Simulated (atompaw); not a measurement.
**Building the PAW (atompaw) potential for Tm (Z = 69) (PBEsol, non-relativistic).**

| Property | Result |
| --- | --- |
| Element | Tm |
| Generator | atompaw 4.2.0.5 |
| Type | PAW |
| Functional | PBEsol |
| Relativity | non-relativistic |
| Frozen core | [Xe] 4f12 |
| Valence charge | 3 |
| Reference configuration | 5d1 6s1 6p0 (charge +1) |
| Partial waves | 6s (bound): rc 3.00 bohr; 6s channel at 0.9 Ry: rc 3.00 bohr; 6p (bound, empty): rc 3.00 bohr; 6p channel at 1.05 Ry: rc 3.00 bohr; 5d (bound): rc 3.00 bohr; 5d channel at 0.35 Ry: rc 3.00 bohr |
| Local potential | vpsmatchnc scheme with l = 3 at 0 Ry, radius 2.80 bohr |
| Core correction | smooth core density matched at 1.95 bohr |
| Augmentation charge | sinc compensation charge, radius 2.75 bohr; PAW radius 3.00 bohr; waves and projectors: custom polynom vanderbiltortho |

Calculated quality:

| Property | Result |
| --- | --- |
| Cutoffs needed | 8 Ry and 10 Ry (the cutoffs (Ry, on a coarse ladder) from which the occupation-weighted sum of valence levels, in a spherical-Bessel basis at the reference potential, stays within 10 and 1 mRy of its value at 400 Ry) |
| Ghost test | ghost states, extra bound levels that the all-electron valence spectrum of the same l lacks: s at -85.4 eV, p at -39.2 eV; a true bound ghost makes a file unfit for plane-wave use (spherical-Bessel basis up to 400 Ry, 20 bohr box) |
| Lowest eigenvalue of the overlap operator | 0.15 (s channel) |
| Overlap eigenvalues printed by atompaw (projector basis) | 0.0756, 0.944, 1.04, 336, 388, 3.3e+03 |
| Share of each valence orbital outside the PAW sphere | 6s 70 %, 6p 86 %, 5d 24 % |

Generation and tests took about 0.98 s on one core of a shared server CPU.
